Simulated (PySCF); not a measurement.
Precursor series metal swap MX4 CH3. Isolated molecules, 0 K electronic values unless said otherwise. One relaxed conformer stands for each flexible species; it need not be the lowest.

The dipole moment from two functionals at the same geometries (TPSS-D3(BJ)/def2-SVP), both in PySCF: PBE-D3(BJ)/def2-TZVP and TPSSh-D3(BJ)/def2-TZVP. 

```
species                       TPSSh-D3(BJ)/def2-TZVP (D)
----------------------------  --------------------------
M = Zr ([Zr(CH3)4])                                 0.00
M = Hf                                              0.00
M = Nb, oxo ([Nb(=O)(CH3)3])                        2.85
M = Ta, oxo                                         3.17
```

Task: What does PBE-D3(BJ)/def2-TZVP give for each?

Result: 
- M = Zr ([Zr(CH3)4]): 0.00
- M = Hf: 0.00
- M = Nb, oxo ([Nb(=O)(CH3)3]): 2.71
- M = Ta, oxo: 3.02
Over these rows, drawn at random from the members with no instability flagged (it was tested for open shells, ions and some series alone), PBE minus TPSSh-D3(BJ): mean -0.07 D, from -0.14 D to 0.00 D.
